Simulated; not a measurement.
`C[SiH]1C[SiH2]C1`. Charge 0, multiplicity 1.

```xyz
15

C    -1.8772   -1.1402    0.5514
Si   -0.2423   -0.7040   -0.2394
C     1.1601   -0.1946    0.9290
Si    1.5144    1.2154   -0.2799
C    -0.1494    0.9602   -1.1412
H    -1.7902   -2.0546    1.1437
H    -2.2145   -0.3379    1.2124
H    -2.6459   -1.2998   -0.2091
H     0.2002   -1.8102   -1.1364
H     1.9530   -0.9110    1.1379
H     0.7716    0.1843    1.8793
H     1.7385    2.5579    0.3272
H     2.6611    0.9062   -1.1777
H    -0.9025    1.6607   -0.7673
H    -0.1771    0.9675   -2.2297
```

Q: Give the diagnostics of a CCSD(T)/def2-TZVPP run (frozen core, the Gaussian-basis code of the program). (An estimate is asked.)

A: the program gave: T1 = 0.0104, largest single amplitude 0.013, largest double 0.021, (T) share of the correlation energy 3.9 %, 8 CCSD cycles. The RHF solution is stable towards an unrestricted one. T1 lies under the customary mark of 0.02 for closed shells.
